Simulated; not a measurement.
Reactions of C2H6GeO2 (`C[O][Ge][O]C`).

Program: an electronic-structure code. Geometries: PBE0-D4/def2-TZVP. ΔE: electronic, gas phase. CCSD(T)/CBS adds triple-zeta CCSD(T) − MP2 to the extrapolated MP2 energy (def2 sets, frozen cores). This one scheme is used for every species. Functionals use def2-TZVPP. B3LYP here is the variant with VWN-RPA as its local correlation; programs differ in this. For Ga, Ge, Mg, Se outer-core shells are correlated without core-valence functions, which leaves a few kJ/mol of doubt a bond. Scalar relativity is left out up to krypton. Each species was taken in one conformer, which may not be the lowest.

```
                                                                   reaction  CCSD(T)/CBS(def2) (kJ/mol)
            `C[O][Ge][O]C` + `[F][Mg][SH]` → `C[O][Ge][F]` + `C[O][Mg][SH]`                          25
                `C[O][Ge][O]C` + `[OH][MgH]` → `C[O][MgH]` + `C[O][Ge][OH]`                           ?
                       `C[O][Ge][O]C` + `N=CO` → `C/N=C/O` + `C[O][Ge][OH]`                         -32
                       `C[O][Ge][O]C` + `N=CCO` → `COCC=N` + `C[O][Ge][OH]`                           3
`C[O][Ge][O]C` + `[F][Ga]([F])[SeH]` → `C[Se][Ga]([F])[F]` + `C[O][Ge][OH]`                         -52
```

Fill in the missing values. (Estimate.)

The program gave: `C[O][Ge][O]C` + `[OH][MgH]` → `C[O][MgH]` + `C[O][Ge][OH]`: +2.6 kJ/mol.

Largest T1 diagnostic: 0.015, for `C[O][Ge][OH]`.

Wall-clock times of runs on species here (4 to 12 atoms): PBE0-D4/def2-TZVPP single point (13 runs), 0.4 to 4.6 s each; PBE0-D4/def2-TZVP vibrational analysis (11 runs), 4.2 s to 3 min each. They ran on 2 to 4 threads of various AMD EPYC, Arm Neoverse and Intel Xeon processors (where recorded). Some hosts were shared with other jobs. The program was a development build.
